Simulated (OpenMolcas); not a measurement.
Nb4+ with 6 ligands (hydrogen cyanide (N-bound)) in octahedral coordination (Oh) at 2.06 Å. Ligand basis ANO-RCC-VDZP.
```
Nb    0.0000    0.0000    0.0000
N     2.0600    0.0000    0.0000
C     3.2100    0.0000    0.0000
H     4.2800    0.0000    0.0000
N     0.0000    2.0600    0.0000
C     0.0000    3.2100    0.0000
H     0.0000    4.2800    0.0000
N    -2.0600    0.0000    0.0000
C    -3.2100    0.0000    0.0000
H    -4.2800    0.0000    0.0000
N     0.0000   -2.0600    0.0000
C     0.0000   -3.2100    0.0000
H     0.0000   -4.2800    0.0000
N     0.0000    0.0000    2.0600
C     0.0000    0.0000    3.2100
H     0.0000    0.0000    4.2800
N     0.0000    0.0000   -2.0600
C     0.0000    0.0000   -3.2100
H     0.0000    0.0000   -4.2800
```

```json
{"Program": "OpenMolcas 26.06", "Method": "SS-CASPT2, IPEA 0.25 Eh, imaginary shift 0.1 Eh (closed shells correlated: 4s 4p and the ligand valence shells)", "Basis": "ANO-RCC-VTZP [7s6p4d2f1g]", "Scalar Hamiltonian": "DKH2, point nucleus", "Active space": "1 electron in 5 orbitals (4d)", "State averaging": "2S+1 = 2 even, 5 roots", "Spin-orbit coupling": "state interaction with AMFI integrals over the reference wave functions"}
```

Task: What is the spin-free ground state (labels of O, the rotations of Oh)?

Result: 2T2, 3-fold in its orbital part; it has the highest spin that d1 allows.

Task: Where is the first state of the same spin?

Result: 2E at 43100 cm-1 above the ground state.

Task: What are the lowest two levels with spin-orbit coupling?

Result: A 4-fold level Γ8, then a 2-fold level 830 cm-1 above it. Their leading multiplicities are 2 (100 %) and 2 (100 %).

Task: What is χT at 300 K, and how does it compare with the textbook value?

Result: The lowest level has 2S+1 = 2, for which the spin-only value is χT = S(S+1) / 2 = 0.375 cm3 K/mol (g = 2). The computed 0.178 at 300 K differs by -0.197, through orbital momentum, spin-orbit coupling and any other state in reach. With a threefold ground state the orbital momentum is unquenched, so the spin-only value is not expected to hold.

Task: Which ligand-field parameters describe the states?

Result: The gap between the two states is 10Dq = 43072 cm-1. 

Roots that are degenerate in the reference are averaged as groups; the widest CASPT2 spread within a group is 270 cm-1 (the 3-fold group of multiplicity 2 near 0 cm-1 above the lowest state of its run). Shifts and gaps below about the spread of the groups concerned are not significant. Over all roots computed the reference weight is 0.58; a low but even weight reflects the number of correlated electrons. An orbital triplet at a regular site is open to Jahn-Teller coupling, which can distort the site and quench the lowest spin-orbit gaps and is left out. The least metal-like active orbital is 76 % on the metal (Löwdin) and no ligand orbital is active, so the numbers are rough. Ligand-to-metal charge-transfer states are missing. With one d shell and no ligand orbital active, 10Dq can be off by a tenth or more. No π* orbital is active, which lowers the field, and the bond length is a model value, so 10Dq can be off either way by tens of per cent, and charge-transfer states below the high d-d states are missing. No measured value stands beside these numbers; the geometry is a model, was not optimised and need not be the one that this ion takes.

The OpenMolcas run behind this (19 atoms in its input) needed 94 s of wall time on one thread of Arm Neoverse V1. The command was `OMP_NUM_THREADS=1 MOLCAS_MEM=2457 MOLCAS_PROJECT=a pymolcas a.inp > a.log`. The host was shared with other jobs.
